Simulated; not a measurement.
All-electron atom: neutral silver in [Kr] 4d10 5s1. Method: Dirac Kohn-Sham, LDA (Slater exchange, VWN5 correlation), spin-unpolarised, spherical densities, finite nucleus; Fermi nuclear charge, rms radius 4.5454 fm; computed with a radial shooting solver on a logarithmic mesh with Libxc functionals.

Radial electron density D(r) = 4 pi r^2 rho(r):

```
   r/bohr * D(r) (the largest magnitude, 75.9, reaches the edge; | marks zero)
 0.005011 |            *
 0.005833 |               *
 0.006845 |                  *
 0.007969 |                      *
 0.009277 |                          *
  0.01089 |                               *
  0.01267 |                                   *
  0.01475 |                                       *
  0.01731 |                                         *
  0.02016 |                                           *
  0.02347 |                                           *
  0.02754 |                                          *
  0.03206 |                                        *
  0.03732 |                                      *
   0.0438 |                                     *
  0.05099 |                                      *
  0.05936 |                                         *
  0.06965 |                                               *
  0.08109 |                                                    *
   0.0944 |                                                      *
   0.1108 |                                                    *
    0.129 |                                               *
   0.1501 |                                         *
   0.1748 |                                    *
   0.2051 |                                     *
   0.2388 |                                        *
    0.278 |                                           *
   0.3262 |                                         *
   0.3798 |                                  *
   0.4421 |                        *
   0.5188 |               *
    0.604 |           *
   0.7031 |           *
   0.8251 |             *
   0.9606 |            *
    1.118 |          *
    1.312 |       *
    1.528 |     *
    1.779 |   *
    2.087 | *
     2.43 |*
    2.829 |*
    3.319 *
    3.864 *
    4.499 *
    5.237 *
    6.146 *
    7.155 *
    8.329 *
    9.775 *
```

D(r) has 4 maxima, at r = 0.0220, 0.0967, 0.289, 0.873 bohr, and minima at 0.0434, 0.188, 0.649 bohr, inside which lie 2.04, 11.15, 29.06 electrons.

Run time: the run behind this took 0.13 s on one thread (processor not recorded).
